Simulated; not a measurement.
Values are calculated unless marked as measured or tabulated.
The mean radii <r> (bohr) of the occupied orbitals of an atom or ion are listed with their occupations. Code: a radial shooting solver on a logarithmic mesh with Libxc functionals. Model: scalar-relativistic Kohn-Sham, LB94 model potential, spin-polarised, spherical densities, finite nucleus; Fermi nuclear charge, rms radius of each element as measured or else 0.836 A^(1/3) + 0.57 fm.

| orbital | occ. | <r> |
|---|---|---|
| 1s down | 1 | 0.01218 |
| 1s up | 1 | 0.01218 |
| 2s down | 1 | 0.05106 |
| 2s up | 1 | 0.05106 |
| 2p down | 3 | 0.04864 |
| 2p up | 3 | 0.04864 |
| 3s up | 1 | 0.1314 |
| 3s down | 1 | 0.1313 |
| 3p up | 3 | 0.1369 |
| 3p down | 3 | 0.1369 |
| 3d up | 5 | 0.1249 |
| 3d down | 5 | 0.1248 |
| 4s up | 1 | 0.2714 |
| 4s down | 1 | 0.2715 |
| 4p up | 3 | 0.2903 |
| 4p down | 3 | 0.2906 |
| 4d up | 5 | 0.2919 |
| 4d down | 5 | 0.2921 |
| 4f up | 3 | 0.2693 |

Name the element and its charge. Open shells, if any, are filled with parallel spins first.

Answer. Z = 99, einsteinium, charge +50: Es50+ in [Kr] 4d10 4f3. The 1s radius gives Z: for a bare nucleus <r> = (2 gamma + 1)/(2Z) with gamma = sqrt(1 - (Z/c)^2), 0.01203 bohr for Z = 99, and screening makes it slightly larger (0.01218 here). The occupations add up to 49, and the charge is Z minus that.

The run behind this took 0.28 s of wall time on one thread (processor not recorded).
